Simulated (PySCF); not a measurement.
This PySCF input asks for the NMR shieldings of SMILES N1=Cc2ccsc2B(O)N1C(N)=O, C6H6BN3O2S; the geometry comes from PBE0-D3(BJ)/def2-SVP.

```python
import basis_set_exchange as bse
import numpy as np
from pyscf import gto, dft
from pyscf.prop import nmr

atoms = """
N    -3.328280    0.585316    0.648868
C    -2.584496   -0.413954    0.155493
O    -3.035068   -1.488011   -0.222193
N    -1.195177   -0.154651    0.089733
N    -0.832384    1.072401    0.533606
C     0.411764    1.411339    0.516294
C     1.483797    0.572622    0.048799
C     2.878293    0.875800   -0.009721
C     3.598032   -0.169787   -0.520728
S     2.602536   -1.513413   -0.928482
C     1.182308   -0.702211   -0.421235
B    -0.272157   -1.183301   -0.430105
O    -0.695404   -2.384324   -0.849499
H    -2.864799    1.441280    0.929542
H    -4.326308    0.451926    0.707456
H     0.627617    2.416859    0.891063
H     3.321062    1.819698    0.310964
H     4.675000   -0.219980   -0.679910
H    -1.674096   -2.408897   -0.745099
"""
names = dict.fromkeys(["N", "C", "O", "S", "B", "H"], "pcSseg-2")
basis = {el: gto.basis.parse(bse.get_basis(n, elements=[el], fmt="nwchem")) for el, n in names.items()}
mol = gto.M(atom=atoms, basis=basis, charge=0, verbose=0)
mf = dft.RKS(mol, xc="HYB_GGA_XC_MPW1PW")
mf.grids.level = 2
mf.grids.alignment = dft.numint.BLKSIZE   # the property module wants whole blocks of grid points
mf.conv_tol = 1e-9
mf.kernel()

calc = nmr.RKS(mf)   # GIAO
C = mf.mo_coeff
Co = C[:, mf.mo_occ > 0]
resp = mf.gen_response(singlet=True, hermi=2)
def vind(x):   # induced exchange potential for any number of trial vectors
    d = np.einsum("pi,xij,qj->xpq", C, 2 * x.reshape(-1, C.shape[1], Co.shape[1]), Co, optimize=True)
    return np.einsum("xpq,pi,qj->xij", resp(d - d.transpose(0, 2, 1)), C, Co, optimize=True).ravel()
mo1, _ = nmr.rhf.solve_mo1(calc, with_cphf=vind)
sigma = calc.kernel(mo1)
for i, s in enumerate(sigma):   # ppm
    w = np.linalg.eigvalsh((s + s.T) / 2)
    print("%2d %-2s iso %8.1f  s11 %8.1f  s22 %8.1f  s33 %8.1f" % (i, mol.atom_pure_symbol(i), w.mean(), *w))
```

Task: What are the results?

Result: 
```
 0 N  iso    166.7  s11     93.3  s22    184.3  s33    222.6
 1 C  iso     13.9  s11    -68.3  s22     35.7  s33     74.3
 2 O  iso     36.3  s11   -114.3  s22    -81.9  s33    305.1
 3 N  iso     45.4  s11    -39.4  s22      9.4  s33    166.3
 4 N  iso    -81.9  s11   -337.3  s22   -100.7  s33    192.3
 5 C  iso     41.8  s11    -54.6  s22     50.2  s33    129.9
 6 C  iso     30.5  s11    -55.8  s22      5.9  s33    141.3
 7 C  iso     50.0  s11    -34.9  s22     42.1  s33    143.0
 8 C  iso     35.5  s11    -63.4  s22     29.6  s33    140.2
 9 S  iso    232.5  s11     98.6  s22    238.3  s33    360.7
10 C  iso     31.2  s11    -39.1  s22    -24.9  s33    157.7
11 B  iso     72.6  s11     47.0  s22     77.5  s33     93.2
12 O  iso    203.0  s11    107.2  s22    186.4  s33    315.3
13 H  iso     23.4  s11     14.4  s22     25.4  s33     30.4
14 H  iso     26.7  s11     22.2  s22     23.8  s33     34.1
15 H  iso     23.3  s11     18.4  s22     24.3  s33     27.2
16 H  iso     23.8  s11     20.3  s22     24.3  s33     26.9
17 H  iso     23.4  s11     20.4  s22     23.6  s33     26.2
18 H  iso     20.6  s11      6.5  s22     18.7  s33     36.5
```

These numbers come from an equivalent density-fitted implementation of the same equations, which agrees with the script to about 0.01 ppm for H and up to a few tenths of a ppm for heavy atoms, so last digits may differ.

Task: Turn these shieldings into chemical shifts. Scale: ¹⁵N (260.49 ppm) vs NH3; TMS for ¹³C (183.53 ppm) and ¹H (31.29 ppm); ¹⁷O (327.10 ppm) vs H2O; CS2 for ³³S (499.37 ppm); ¹¹B (99.12 ppm) against BF3·OEt2 (reference shieldings calculated alike).

Result: Averaging equivalent atoms: N 4: 342.4; N 3: 215.1; N 0: 93.7; C 1: 169.6; C 6: 153.1; C 10: 152.3; C 8: 148.1; C 5: 141.7; C 7: 133.5; O 2: 290.8; O 12: 124.1; S 9: 267; B 11: 26.5; H 18: 10.73; H 15: 8.03; H 17: 7.88; H 16: 7.49; H 13/14: 6.25 ppm. Unscaled 17O shifts of doubly bonded oxygen tend to come out too high, by tens of ppm or more. Experimental scales use liquid or dissolved standards, which lie at an offset from isolated NH3 (liquid NH3: subtract about 20 ppm) and H2O (liquid H2O: subtract about 36 ppm). Unscaled 15N shifts of sp2 nitrogen come out 20 to 40 ppm too high even then.

Size and cost of the density-fitted run: 559 basis functions, 7.1 min wall time on 1 thread of an Intel Xeon 6975P-C, shared host; peak memory 4.3 GiB.
